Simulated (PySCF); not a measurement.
## [Pb(Cp)]+ at several levels of theory

Computed with PySCF 2.14.0 (density fitting, no spin-orbit coupling) at the geometry relaxed with PBE0:

```xyz
11
[Pb(Cp)]+ (singlet)
Pb    0.0000    0.0000   -0.5560
C     1.2136    0.0000    1.7090
C     0.3750    1.1542    1.7090
C    -0.9818    0.7133    1.7090
C    -0.9818   -0.7133    1.7090
C     0.3750   -1.1542    1.7090
H     2.3033    0.0000    1.7630
H     0.7118    2.1906    1.7630
H    -1.8634    1.3539    1.7630
H    -1.8634   -1.3538    1.7630
H     0.7118   -2.1906    1.7630
```

```
level                                              basis    state  HOMO (eV)  gap (eV)  charge on Pb1 (e)  dipole about the centre of mass (D)  largest force component (eV/Å)
 PBE0     Pb def2-SVP with ECP60, C def2-SVP, H def2-SVP  singlet     -12.33      5.97               0.83                                 0.84                            0.00
wB97X                                           the same  singlet     -14.37      9.82               0.86                                 0.50                            0.64
 PBE0  Pb def2-TZVP with ECP60, C def2-TZVP, H def2-TZVP  singlet     -12.22      5.91               0.81                                 1.06                            0.54
```

Charges are Mulliken's, which hang on the basis. The relaxation used the grid (50, 194), these runs (75, 302) or, all-electron (x2c bases, spin-free X2C Hamiltonian), (99, 590).

**Question.** What does TPSSh with Pb def2-SVP with ECP60, C def2-SVP, H def2-SVP give here?

**Answer.** state singlet, HOMO (eV) -11.74, gap (eV) 5.07, charge on Pb1 (e) 0.80, dipole about the centre of mass (D) 0.99, largest force component (eV/Å) 0.28. Time: 12 s on 2 threads of Arm Neoverse V2, with other jobs on the host, from an already converged density.

In the first row's basis the gap widens with exact exchange: 5.1 to 6.0 eV for TPSSh, PBE0 (a fixed share); 9.8 eV for wB97X (rising or full at long range).
